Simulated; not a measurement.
SiH2Me(tBu) (C5H14Si), relaxed as a singlet with RKS PBE-D4/def2-SVP, starting from the GFN2-xTB geometry. Force threshold 0.02 eV/Å.

Another isomer (singlet) lies 0.90 eV lower at PBE0-D4/def2-TZVP; other spin states weren't run for this one.

Start:

```xyz
20

C    -1.842    1.324   -1.173
C     0.435   -0.316    0.268
C     1.203   -0.455    1.583
C     1.426    0.036   -0.843
C    -0.217   -1.659   -0.060
Si   -0.897    1.056    0.450
H    -1.838    0.657    1.507
H    -0.235    2.310    0.839
H    -1.189    1.678   -1.964
H    -2.622    2.066   -1.037
H    -2.317    0.411   -1.519
H     1.964   -1.231    1.503
H     1.698    0.479    1.842
H     0.532   -0.720    2.398
H     1.911    0.989   -0.642
H     0.924    0.103   -1.806
H     2.200   -0.728   -0.919
H    -0.749   -1.612   -1.009
H    -0.925   -1.946    0.715
H     0.537   -2.442   -0.136
```

Task: Estimate the energy that the relaxation releases and the steps that it takes.

Result: 3.5 kcal/mol, in 4 steps; 6.5 s on 4 threads of Arm Neoverse V1 on a shared host. No frequencies were taken in this run, so the end may be a saddle point.

Task: Does the start keep its bonding?

Result: By distances, no bond broke or formed. The bond that changes most is Si6–H8, from 1.47 to 1.51 Å (atoms count from 1).

Task: Predict the relaxed structure.

Result: 
Cartesian coordinates in Å:
```
C -1.8510 1.3204 -1.1736
C 0.4500 -0.3292 0.2642
C 1.1992 -0.4449 1.6050
C 1.4371 0.0527 -0.8551
C -0.2323 -1.6693 -0.0702
Si -0.8873 1.0421 0.4328
H -1.8439 0.6502 1.5345
H -0.2123 2.3293 0.8447
H -1.1784 1.6512 -1.9909
H -2.6253 2.1018 -1.0339
H -2.3613 0.3917 -1.5007
H 1.9808 -1.2357 1.5477
H 1.7071 0.5036 1.8780
H 0.5168 -0.7143 2.4383
H 1.9397 1.0216 -0.6514
H 0.9372 0.1320 -1.8431
H 2.2333 -0.7194 -0.9515
H -0.7805 -1.6297 -1.0348
H -0.9540 -1.9735 0.7167
H 0.5252 -2.4805 -0.1570
```
Bond lengths: 3 × C–C 1.54 Å; 2 × C–Si 1.89 to 1.92 Å; 12 × C–H 1.11 Å; 2 × H–Si 1.51 Å.
